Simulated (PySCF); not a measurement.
**`CC(=O)c1cnn(C)c1C`: 4 charge schemes on one density**

C₇H₁₀N₂O.
Structure used (GFN2-xTB), in Å, numbered top down from 1:
```xyz
20
C7H10N2O angstrom
C      3.200    0.060   -0.242
C      1.868    0.772   -0.221
O      1.781    1.976   -0.365
C      0.707   -0.086   -0.022
C      0.659   -1.486    0.168
N     -0.577   -1.902    0.304
N     -1.351   -0.815    0.209
C     -2.776   -0.933    0.303
C     -0.635    0.305    0.013
C     -1.258    1.640   -0.125
H      3.999    0.784   -0.378
H      3.220   -0.659   -1.058
H      3.349   -0.476    0.693
H      1.468   -2.187    0.210
H     -3.162   -0.303    1.106
H     -3.249   -0.637   -0.636
H     -3.007   -1.975    0.512
H     -1.792    1.909    0.787
H     -0.481    2.376   -0.311
H     -1.970    1.649   -0.951
```

Density: PBE0/pcSseg-1 (PySCF); schemes: Mulliken, IAO, Hirshfeld and ESP-fitted. The structure is a single GFN2-xTB conformer in the gas phase; no vibrational or solvent corrections.

Task: Give the atomic charges in each scheme.

Result: In e:

```json
{"atom": "C1", "environment": "methyl carbon next to a carbonyl", "Mulliken": "-0.259", "IAO": "-0.477", "Hirshfeld": "-0.127", "ESP-fitted": "-0.640"}
{"atom": "C2", "environment": "ketone carbonyl carbon", "Mulliken": "+0.265", "IAO": "+0.378", "Hirshfeld": "+0.152", "ESP-fitted": "+0.861"}
{"atom": "O3", "environment": "ketone oxygen", "Mulliken": "-0.394", "IAO": "-0.446", "Hirshfeld": "-0.242", "ESP-fitted": "-0.568"}
{"atom": "C4", "environment": "substituted aromatic carbon", "Mulliken": "-0.582", "IAO": "-0.168", "Hirshfeld": "-0.075", "ESP-fitted": "-0.630"}
{"atom": "C5", "environment": "aromatic CH next to a ring nitrogen", "Mulliken": "+0.225", "IAO": "-0.069", "Hirshfeld": "-0.027", "ESP-fitted": "+0.192"}
{"atom": "N6", "environment": "pyridine-type nitrogen", "Mulliken": "-0.218", "IAO": "-0.255", "Hirshfeld": "-0.152", "ESP-fitted": "-0.571"}
{"atom": "N7", "environment": "pyrrole-type nitrogen", "Mulliken": "-0.539", "IAO": "+0.047", "Hirshfeld": "+0.048", "ESP-fitted": "+0.388"}
{"atom": "C8", "environment": "N-methyl carbon", "Mulliken": "-0.032", "IAO": "-0.316", "Hirshfeld": "-0.051", "ESP-fitted": "-0.320"}
{"atom": "C9", "environment": "substituted aromatic carbon", "Mulliken": "+0.339", "IAO": "+0.105", "Hirshfeld": "+0.058", "ESP-fitted": "+0.311"}
{"atom": "C10", "environment": "benzylic-type carbon", "Mulliken": "-0.132", "IAO": "-0.446", "Hirshfeld": "-0.117", "ESP-fitted": "-0.563"}
{"atom": "H11", "environment": "methyl hydrogen", "Mulliken": "+0.137", "IAO": "+0.165", "Hirshfeld": "+0.050", "ESP-fitted": "+0.166"}
{"atom": "H12", "environment": "methyl hydrogen", "Mulliken": "+0.141", "IAO": "+0.161", "Hirshfeld": "+0.052", "ESP-fitted": "+0.166"}
{"atom": "H13", "environment": "methyl hydrogen", "Mulliken": "+0.141", "IAO": "+0.159", "Hirshfeld": "+0.051", "ESP-fitted": "+0.166"}
{"atom": "H14", "environment": "aromatic hydrogen", "Mulliken": "+0.076", "IAO": "+0.165", "Hirshfeld": "+0.059", "ESP-fitted": "+0.135"}
{"atom": "H15", "environment": "methyl hydrogen", "Mulliken": "+0.126", "IAO": "+0.156", "Hirshfeld": "+0.056", "ESP-fitted": "+0.116"}
{"atom": "H16", "environment": "methyl hydrogen", "Mulliken": "+0.128", "IAO": "+0.156", "Hirshfeld": "+0.056", "ESP-fitted": "+0.120"}
{"atom": "H17", "environment": "methyl hydrogen", "Mulliken": "+0.143", "IAO": "+0.184", "Hirshfeld": "+0.062", "ESP-fitted": "+0.152"}
{"atom": "H18", "environment": "methyl hydrogen", "Mulliken": "+0.134", "IAO": "+0.155", "Hirshfeld": "+0.051", "ESP-fitted": "+0.150"}
{"atom": "H19", "environment": "methyl hydrogen", "Mulliken": "+0.171", "IAO": "+0.193", "Hirshfeld": "+0.047", "ESP-fitted": "+0.224"}
{"atom": "H20", "environment": "methyl hydrogen", "Mulliken": "+0.131", "IAO": "+0.154", "Hirshfeld": "+0.050", "ESP-fitted": "+0.146"}
```

Mean size of the charges over all atoms: ESP-fitted 0.329 e, IAO 0.218 e, Mulliken 0.216 e, Hirshfeld 0.079 e. Each set sums to the total charge, 0, to within 0.001 e. The IAO scheme projects the occupied orbitals on a minimal set of polarised atomic orbitals and counts the electrons in each atom's part of it. The Hirshfeld scheme weights the molecular density at each point by an atom's share of the summed free-atom densities.

Lowest charge. The schemes don't all agree: Mulliken C4 (-0.582); IAO C1 (-0.477); Hirshfeld O3 (-0.242); ESP-fitted C1 (-0.640).

Highest charge. The schemes don't all agree: Mulliken C9 (+0.339); IAO C2 (+0.378); Hirshfeld C2 (+0.152); ESP-fitted C2 (+0.861).

Task: How closely do the schemes follow one another over all atoms?

Result: Correlation coefficient and root-mean-square difference: IAO with Hirshfeld 0.94, 0.165 e; Hirshfeld with ESP-fitted 0.91, 0.314 e; IAO with ESP-fitted 0.90, 0.204 e; Mulliken with Hirshfeld 0.66, 0.209 e; Mulliken with ESP-fitted 0.65, 0.300 e; Mulliken with IAO 0.65, 0.214 e.

Task: How many electrons does the Hirshfeld scheme count on N6?

Result: Z − q = 7 − (-0.152) = 7.152.

The run behind these numbers computed NMR shieldings as well. On Arm Neoverse V2, one thread, no GPU, on a shared host, this took 35 s wall and 1.0 GiB of memory at its peak.
